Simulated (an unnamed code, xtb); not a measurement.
Isomers of C4H3FO2S in order of energy

4 gas-phase structures of C4H3FO2S, from a drawn sample of its isomers (lower ones may exist). Each was relaxed with GFN2-xTB:

A. `O=C1C=C(F)SCO1`, a singlet
B. `CC1=C(F)OC(=S)O1`, a singlet
C. `O=C1OC=CS[C@@H]1F`, a singlet
D. `Oc1cc(F)sc1O`, a singlet

Make a reasoned guess at their ranking by r2SCAN-D4/def2-SVP//GFN2-xTB single-point energy.

Calculated order at r2SCAN-D4/def2-SVP//GFN2-xTB: A (0.0), B (9.0), C (9.2), D (15.3) kcal/mol. Less than 1 kcal/mol parts B and C, so the order within that pair means little.

Energies above the lowest of each column, in kcal/mol; the last columns are at r2SCAN-D4/def2-SVP geometries (a dash: not run or not comparable):

```csv
structure,GFN2-xTB,HF/STO-3G,r2SCAN-D4/def2-SVP//GFN2-xTB,r2SCAN-D4/def2-SVP,CCSD(T)/def2-SVP + ΔMP2/def2-TZVPP
A,11.0,3.9,0.0,0.0,0.0
B,0.0,0.0,9.0,8.5,12.4
C,17.2,13.7,9.2,8.9,6.7
D,11.6,18.0,15.3,13.1,–
```

CCSD(T)/def2-SVP + ΔMP2/def2-TZVPP puts A lowest of those it was run on; GFN2-xTB picks B, HF/STO-3G picks B. CCSD(T)/def2-SVP + ΔMP2/def2-TZVPP orders those it was run on as A (0.0), C (6.7), B (12.4) kcal/mol. Flexible structures stand in one conformer each, not always the lowest. Frequencies (GFN2-xTB) were run for A, B, C alone. ΔMP2 is the change of the MP2 energy from the smaller to the larger basis.

Over these structures GFN2-xTB departs from r2SCAN-D4/def2-SVP//GFN2-xTB by 7.9 kcal/mol on average once a common shift is removed. The r2SCAN-D4/def2-SVP//GFN2-xTB energy: about 2.3 s on a shared host (unnamed code, xtb 6.7.1).

Hardware for the timed run behind this: 4 threads of Arm Neoverse V1. The machine was shared with other jobs. The unnamed code was a development build.
